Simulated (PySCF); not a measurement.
CH7BS (SMILES BC.S), singlet, at a GFN2-xTB geometry; PySCF with PBE0/6-31G*.

Starting point, a job that works:

Here is a job for PySCF.
```python
from pyscf import gto, scf, dft

mol = gto.M(
    atom='''
B    -0.609581   -0.589663   -0.667836
H    -0.423362   -1.753744   -0.557983
H    -1.747945   -0.264174   -0.664155
C     0.337353    0.177482   -1.718720
H     0.230220    1.263498   -1.686187
H     0.074307   -0.128476   -2.729543
H     1.397794   -0.049508   -1.592601
S     0.008106    0.092068    1.190570
H     1.318470   -0.044893    0.967477
H     0.044611    1.387636    0.865371
''',
    basis='6-31g*',
    charge=0,
    spin=0,
    verbose=4,
)

mf = dft.RKS(mol)
mf.xc = 'pbe0'
mf.kernel()
```

It converges to -465.07576 Eh.

Edit:
```diff
 mf = dft.RKS(mol)
-mf.xc = 'pbe0'
+mf.xc = '0.25*HF + 0.75*PBE + PBE'
 mf.kernel()
```

What does the program do after this edit?

The text has no comma between exchange and correlation. The run ends without an error, but with the wrong result: -502.88158 Eh against -465.07576 Eh for the correct input (-37.81 Eh). Signs: functional in use 0.25*HF + 0.75*PBE + PBE in place of pbe0.

Edit:
```diff
 mf = dft.RKS(mol)
-mf.xc = 'pbe0'
+mf.xc = '0.25*HF + PBE, PBE'
 mf.kernel()
```

What does the program do after this edit?

The exchange weights add up to more than one. The run ends without an error, but with the wrong result: -474.20120 Eh against -465.07576 Eh for the correct input (-9.13 Eh). Signs: functional in use 0.25*HF + PBE, PBE in place of pbe0.
